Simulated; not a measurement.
Ionisation ladder of fermium, from Fm to Fm21+. Each ion is in the ground configuration listed by NIST, and IE = E(next ion) - E(this ion). All-electron calculation, scalar-relativistic Kohn-Sham, PBE, spin-polarised, spherical densities, finite nucleus; open shells are filled with parallel spins first (spin-orbit coupling, left out, can overturn this in heavy ions); Fermi nuclear charge, rms radius 5.89 fm (estimated from 0.836 A^(1/3) + 0.57 fm). Program: a radial shooting solver on a logarithmic mesh with Libxc functionals.

species	configuration	IE, Delta-SCF (eV)	-e(HOMO) (eV)	HOMO	IE, NIST (eV)	kind	error (eV)
Fm	[Rn] 5f12 7s2	6.479	3.994	7s down	6.5	semi-emp.	-0.021
Fm+	[Rn] 5f12 7s1	12.836	9.913	7s up	12.4	semi-emp.	+0.436
Fm2+	[Rn] 5f12	26.392	19.094	5f down	23.2	semi-emp.	+3.192
Fm3+	[Rn] 5f11	41.947	33.874	5f down	39.3	semi-emp.	+2.647
Fm4+	[Rn] 5f10	58.840	50.140	5f down	55	theory	+3.840
Fm5+	[Rn] 5f9	76.867	67.628	5f down	74	theory	+2.867
Fm6+	[Rn] 5f8	95.887	86.174	5f down	93	theory	+2.887
Fm7+	[Rn] 5f7	121.31	110.91	5f up	120	theory	+1.3
Fm8+	[Rn] 5f6	142.56	131.76	5f up	136	theory	+6.6
Fm9+	[Rn] 5f5	164.60	150.43	6p down	162	theory	+2.6
Fm10+	[Rn] 5f4	157.06	169.38	6p down	185	theory	-27.9
Fm11+	[Hg] 5f7 6p2	195.60	183.57	6p up	209	theory	-13.4
Fm12+	[Hg] 5f6 6p2	219.10	202.74	6p up	237	theory	-17.9
Fm13+	[Hg] 5f5 6p2	230.91	222.41	6p up	257	theory	-26.1
Fm14+	[Hg] 5f5 6p1	248.35	239.80	6p up	276	theory	-27.7
Fm15+	[Hg] 5f5	284.20	271.56	5f up	300	theory	-15.8
Fm16+	[Hg] 5f4	309.93	297.00	5f up	326	theory	-16.1
Fm17+	[Hg] 5f3	336.26	323.05	5f up	351	theory	-14.7
Fm18+	[Hg] 5f2	363.15	349.67	5f up	377	theory	-13.9
Fm19+	[Hg] 5f1	390.58	376.84	5f up	402	theory	-11.4
Fm20+	[Hg]	436.09	425.71	6s	430	theory	+6.1
Fm21+	[Xe] 4f14 5d10 6s1	459.36	448.87	6s up	453	theory	+6.4

Reference values: NIST Atomic Spectra Database (exp. = measured, semi-emp. = semi-empirical, theory = theoretical value adopted there). The ionisation energy per charge of the ion left behind rises most, in proportion, at Fm2+ ([Rn] 5f12), from 6.418 to 8.797 eV. Against the entries that are not theoretical the mean signed error is +5.9 % and the largest +13.8 %. Open shells are spherical and high-spin; term and fine-structure splittings are not resolved. Spin-orbit splitting is averaged out at the scalar-relativistic level. Where the value falls from one ion to the next, the NIST configurations are not the lowest of this model.

Cost: 23 timed runs behind this needed 0.3 to 0.39 s of wall time each (median 0.34 s), on one thread (processor not recorded).
